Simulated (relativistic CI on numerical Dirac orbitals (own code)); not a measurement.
Computed by Dirac-Coulomb-Breit CI, KLI orbitals optimised for each configuration, QED by a radiative potential, unscaled Slater integrals (own radial code, finite nucleus).

CI space (outside the closed core [Ne]): 3s2.3p6.3d8, 3s2.3p5.3d9, 3s2.3p4.3d10, 3s.3p6.3d9, 3p6.3d10, 3s.3p5.3d10, 3s2.3p6.3d7.4s, 3s2.3p6.3d7.4p, 3s2.3p4.3d9.4s, 3s2.3p6.3d7.4d, 3s2.3p4.3d9.4p, 3s2.3p5.3d8.4s, 3s2.3p6.3d7.4f, 3s2.3p4.3d9.4d, 3s2.3p5.3d8.4p, 3s.3p5.3d9.4s, 3s2.3p6.3d6.4s2, 3s.3p5.3d9.4p, 3s2.3p5.3d8.4d, 3s2.3p6.3d6.4s.4p, 3s.3p6.3d8.4s, 3s.3p5.3d9.4d, 3s2.3p5.3d8.4f, 3s2.3p6.3d7.5s, 3p6.3d9.4s, 3s2.3p6.3d6.4s.4d, 3s2.3p6.3d6.4p2, 3s2.3p6.3d7.5p, 3s2.3p5.3d7.4s2, 3s.3p6.3d8.4p, 3p6.3d9.4p, 3s2.3p6.3d6.4p.4d, 3s2.3p6.3d7.5d, 3s2.3p6.3d7.5f, 3s2.3p5.3d7.4s.4p, 3s2.3p6.3d7.5g. Levels of other configurations are missing.

At this charge energies of transitions that change n are usually good to better than 1 %, and those within a shell (Δn = 0) to a few per cent.

Outline of the computed level scheme of Ac LXIV. Lowest level of each configuration: 3s2.3p6.3d8 3F_4 at 0.00 eV; 3s2.3p5.3d9 3F°_4 at 628.55 eV; 3s2.3p4.3d10 3P_2 at 1296.95 eV; 3s.3p6.3d9 3D_3 at 1755.85 eV; 3s.3p5.3d10 3P°_2 at 2387.63 eV; 3s2.3p6.3d7.4s 5F_5 at 2612.95 eV; 3s2.3p6.3d7.4p 3F°_4 at 2744.93 eV.

Some strong electric-dipole decays among the lowest 45 levels: 3s2.3p4.3d10 1D_2 → 3s2.3p5.3d9 3F°_3 (2.2e+13 s⁻¹); 3s2.3p5.3d9 3D°_1 → 3s2.3p6.3d8 3F_2 (2.0e+13 s⁻¹); 3s.3p5.3d10 1P°_1 → 3s2.3p4.3d10 3P_2 (1.9e+13 s⁻¹); 3s2.3p5.3d9 3F°_3 → 3s2.3p6.3d8 1G_4 (1.7e+13 s⁻¹); 3s.3p6.3d9 3D_3 → 3s2.3p5.3d9 3F°_4 (1.4e+13 s⁻¹); 3s.3p5.3d10 3P°_2 → 3s2.3p4.3d10 3P_2 (1.1e+13 s⁻¹); 3s.3p6.3d9 3D_2 → 3s2.3p5.3d9 3F°_3 (1.1e+13 s⁻¹); 3s2.3p5.3d9 3F°_2 → 3s2.3p6.3d8 3F_2 (1.1e+13 s⁻¹).

LS names give the leading component of a level, which can be under half, so a name can repeat, a term be missing and a line seem to break the LS rules.

Timing: the run behind this took 7 s (wall time) on one thread (processor not recorded).
